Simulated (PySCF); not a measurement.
**Computed vibrations of Ra(CO3)**

Ra(CO3) (singlet). PySCF 2.14.0, RKS PBE0, Ra CRENBL with ECP78, O def2-SVP, C def2-SVP; non-relativistic Hamiltonian with scalar-relativistic core potentials where named; density fitting; no spin-orbit coupling. Central differences of gradients.

```xyz
5

Ra    0.0000    0.0000   -0.5856
O     1.1140    0.0000    1.5324
O    -1.1140    0.0000    1.5324
C     0.0000    0.0000    2.2871
O     0.0000    0.0000    3.4948
```

Run from Python with OMP_NUM_THREADS=2. Where DIIS fails, smearing, a level shift and second-order steps follow.
It took 37 s on 2 threads of Arm Neoverse V1, with other jobs on the host.

Task: What are the harmonic wavenumbers and infrared intensities?

Result: Modes are labelled in C2v; negative numbers are unstable modes, those under 60 cm⁻¹ near the noise; a finer grid moves soft modes by up to 10 cm⁻¹.
| cm⁻¹ | km/mol | symmetry |
| --- | --- | --- |
| 77 | 3.9 | b1 |
| 306 | 5.2 | b2 |
| 325 | 74.3 | a1 |
| 683 | 0.1 | b2 |
| 735 | 58.7 | a1 |
| 843 | 24.8 | b1 |
| 1014 | 82.4 | a1 |
| 1179 | 263.3 | b2 |
| 1853 | 807.1 | a1 |

Task: Is this a minimum?

Result: Yes. Ideal gas at 298.15 K and 1 bar: S = 319.5 J/(mol K), Cp = 67.0 J/(mol K), H − H(0 K) = 15.0 kJ/mol (rigid rotor, harmonic modes, spin degeneracy alone).
